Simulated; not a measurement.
Reaction (silylene formation by 1,1-elimination): `C#COC[SiH3]` → `C#COC` + `[SiH2]`

Program: an electronic-structure code. Geometries: PBE0-D4/def2-TZVP. ΔE: electronic, gas phase. CCSD(T)/CBS adds triple-zeta CCSD(T) − MP2 to the extrapolated MP2 energy (def2 sets, frozen cores). This one scheme is used for every species. One conformer a species, not always the lowest.

```json
{"species": "`C#COC[SiH3]`", "CCSD/CBS(def2) energy (Eh)": "-481.86243"}
{"species": "`C#COC`", "CCSD/CBS(def2) energy (Eh)": "-191.59644"}
{"species": "`[SiH2]`", "CCSD/CBS(def2) energy (Eh)": "-290.18637"}
```

Problem. Work out ΔE.

Solution. ΔE = (-191.59644) + (-290.18637) − (-481.86243) = 0.07962 Eh = +50.0 kcal/mol. CCSD(T)/CBS gives +51.3 kcal/mol.

Largest T1 diagnostic among the species: 0.014.

From PBE to PBE0 (25 % exact exchange), in def2-TZVPP and without D4, ΔE moves by +1.6 kcal/mol. At CCSD(T), def2-SVP lies −4.3 kcal/mol from the extrapolated value and def2-TZVPP −1.7 kcal/mol. The D4 term adds +3.3 kcal/mol with B3LYP and +1.8 kcal/mol with PBE0; it sums over pairs of atoms, weighted by their polarisabilities, and B3LYP, whose exchange is more repulsive, gets the larger term.

B3LYP here is the variant with VWN-RPA as its local correlation; programs differ in this.

Wall-clock times of runs on species here (3 to 11 atoms): PBE0-D4/def2-TZVPP single point (3 runs), 0.25 to 3.8 s each; CCSD(T)/def2-TZVPP single point (3 runs), 0.35 s to 2.1 min each. They ran on 2 to 4 threads of Arm Neoverse V2 (where recorded). Some hosts were shared with other jobs. The program was a development build.
